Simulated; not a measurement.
All-electron atom: Sc V in [Ne] 3s2 3p3 4s2 (not the ground configuration). Calculated with a radial shooting solver on a logarithmic mesh with Libxc functionals: scalar-relativistic Kohn-Sham, exchange-only r2SCAN, spin-polarised, spherical densities, finite nucleus; open shells are filled with parallel spins first; meta-GGA in the generalised Kohn-Sham scheme; Fermi nuclear charge, rms radius 3.5459 fm.

Local quantities along the radius. ELF = 1/(1 + alpha^2) is the electron localisation function; alpha = (tau - tau_W)/tau_unif compares the Pauli kinetic energy density with that of the uniform gas (summed over spins). tau is taken from the large components.

```
   r/bohr * ELF (the largest magnitude, 1, reaches the edge; | marks zero)
 0.005138 |                                                      *
 0.006637 |                                                      *
 0.008573 |                                                      *
  0.01107 |                                                      *
  0.01431 |                                                      *
  0.01833 |                                                      *
  0.02368 |                                                      *
  0.03059 |                                                      *
  0.03951 |                                                     *
  0.05104 |                                                    *
  0.06593 |                                             *
  0.08517 |                           *
     0.11 |              *
   0.1421 |                 *
   0.1836 |                                 *
   0.2371 |                                            *
   0.3063 |                                              *
   0.3957 |                                     *
   0.5111 |         *
   0.6603 |           *
   0.8529 |                                          *
    1.093 |                                           *
    1.412 |             *
    1.824 |      *
    2.356 |                                           *
    3.043 |                                                      *
    3.931 |                                                      *
    5.078 |                                                      *
    6.559 |                                                      *
```

On this mesh the ELF has minima near r = 0.13, 0.58, 1.6 bohr, which separate the shells, and maxima near 0.31 (0.86), 0.97 (0.85).

The calculation behind this took 0.13 s of wall time on one thread of Arm Neoverse V2. The host was shared with other jobs.
